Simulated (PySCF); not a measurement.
# How methods differ on the ionisation energy of Po⁷²⁺

Po⁷²⁺ [Ne] 3s2 (1S) → Po⁷³⁺ [Ne] 3s1 (2S), as a difference of total energies. Computed with PySCF 2.14 in an even-tempered Gaussian basis (17 s from 24 bohr⁻², ratio 2.5; 12 p from 31 bohr⁻², ratio 2.5; 4 d from 110 bohr⁻², ratio 2.7; 4 f from 170 bohr⁻², ratio 2.7), with the spin-free X2C one-electron Hamiltonian (Gaussian nucleus). Correlated levels: outer shells: 1s2 frozen; virtual orbitals above 40 to 60 times the deepest correlated orbital energy dropped. The calculations carry no spin-orbit coupling.

```
                method  ionisation energy (eV)
                   UHF                  9558.4
                   LDA                  9563.8
                   PBE                  9569.9
                  PBE0                  9567.3
                r2SCAN                  9557.7
                 B3LYP                  9567.1
                B2PLYP                  9564.7
    MP2 (outer shells)                  9561.6
SCS-MP2 (outer shells)                  9561.9
```

Q: How much does correlation contribute at MP2 (outer shells)?

A: 9561.6 − (9558.4) = 3.2 eV, measured against UHF.

Breit and QED terms and the two-electron picture change are absent.

For comparison: 9550 ± 70 eV (theoretical estimate listed by NIST; NIST Atomic Spectra Database, ionization energies).
